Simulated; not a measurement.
Species: the hassium ion Hs4+. Configuration: [Rn] 5f14 6d4. Calculated with a radial shooting solver on a logarithmic mesh with Libxc functionals: Dirac Kohn-Sham, PBEsol, spin-unpolarised, spherical densities, point nucleus; open shells fill j = l - 1/2 first.

Spin-orbit splittings of the eigenvalues, e(l+1/2) - e(l-1/2), with zeta = 2 splitting/(2l+1) and mean radii in bohr:

| shell | occ. | splitting (eV) | zeta (eV) | <r> j=l-1/2 | <r> j=l+1/2 |
|---|---|---|---|---|---|
| 2p | 6 | 8862 | 5908 | 0.03383 | 0.04656 |
| 3p | 6 | 2126 | 1417 | 0.1056 | 0.1283 |
| 3d | 10 | 378.0 | 151.2 | 0.1095 | 0.1158 |
| 4p | 6 | 596.7 | 397.8 | 0.2403 | 0.2823 |
| 4d | 10 | 99.53 | 39.81 | 0.2742 | 0.2856 |
| 4f | 14 | 28.82 | 8.234 | 0.2655 | 0.2709 |
| 5p | 6 | 165.7 | 110.5 | 0.4976 | 0.5825 |
| 5d | 10 | 23.78 | 9.514 | 0.6225 | 0.6492 |
| 5f | 14 | 4.502 | 1.286 | 0.7918 | 0.8120 |
| 6p | 6 | 31.20 | 20.80 | 1.107 | 1.340 |
| 6d | 4 | 2.629 | 1.052 | 1.718 | 1.806 |
| 7p | 0 | 5.486 | 3.657 | 2.603 | 3.042 |

The run behind this took 0.22 s of wall time on one thread of AMD EPYC 7R43. The host was shared, so the time is rough.
